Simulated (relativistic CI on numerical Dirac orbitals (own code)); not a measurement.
Radial Dirac CI calculation of Ca18+.

Command:

```sh
python run_levels.py task.json out
```

Input:

```
atom Ca  Z=20  charge=18  electrons=2
nucleus A=40  rms_radius_fm=3.4776
hamiltonian dirac-coulomb  breit=on  qed=on  c_scale=1
orbitals kli  potential=per-configuration
slater_scale 1
correlation none
mixing on
grid step=0.0125 r_max=5.7
scf mixing=0.4 start=green max_iterations=20 tolerance=2e-08 node_fill=0.05
configurations
  1s2
  1s 2s
  1s 2p
end
```

Output:

```
SCF 1: 1s2
 iter      energy (Ha)   residual   last orbital (Ha)
    1      -389.546482   7.56e-01   -199.91316
    2      -389.623179   4.53e-01   -195.34572
    3      -389.665685   2.34e-03   -188.61911
    4      -389.665693   1.02e-04   -188.64779
    5      -389.665693   1.06e-06   -188.64629
    6      -389.665693   5.71e-08   -188.64629
    7      -389.665693   1.71e-10   -188.64629
SCF 2: 1s 2s
 iter      energy (Ha)   residual   last orbital (Ha)
    1      -247.391412   4.93e-01    -48.83783
    2      -247.433795   2.94e-01    -47.83356
    3      -247.455425   3.48e-03    -46.37581
    4      -247.455602   1.96e-04    -46.36832
    5      -247.455597   7.17e-06    -46.36787
    6      -247.455597   6.09e-08    -46.36789
    7      -247.455597   1.99e-09    -46.36789
SCF 3: 1s 2p
 iter      energy (Ha)   residual   last orbital (Ha)
    1      -246.509271   4.61e-01    -48.61369
    2      -246.569086   2.75e-01    -47.32471
    3      -246.603978   3.86e-03    -45.46166
    4      -246.604018   3.23e-04    -45.45390
    5      -246.604018   5.57e-06    -45.45308
    6      -246.604018   2.58e-07    -45.45309
    7      -246.604018   3.19e-09    -45.45308
orbital energies (Ha): 1s -188.6463
configuration averages (Ha): Dirac-Coulomb, Breit, QED
  1s2                           -389.665693    0.102175    0.114829
  1s 2s                         -247.455597    0.004877    0.066668
  1s 2p                         -246.604018    0.006289    0.059338
levels: no., configuration, term, J, E (cm-1), weight
   1 1s2                    1S   0                0.0  1.00
   2 1s 2s                  3S   1         31132195.7  1.00
   3 1s 2p                  3P*  0         31303315.1  1.00
   4 1s 2p                  3P*  1         31311058.8  0.97
   5 1s 2s                  1S   0         31320075.6  1.00
   6 1s 2p                  3P*  2         31346755.1  1.00
   7 1s 2p                  1P*  1         31468959.9  0.97
lowest total energy -389.448725 Ha
end: converged
```

Against the reference input this run has: iteration limit 20. The reference run ends at -389.448725 Ha with Breit and QED terms. The change (iteration limit 20) leaves the energy and the levels as they were.
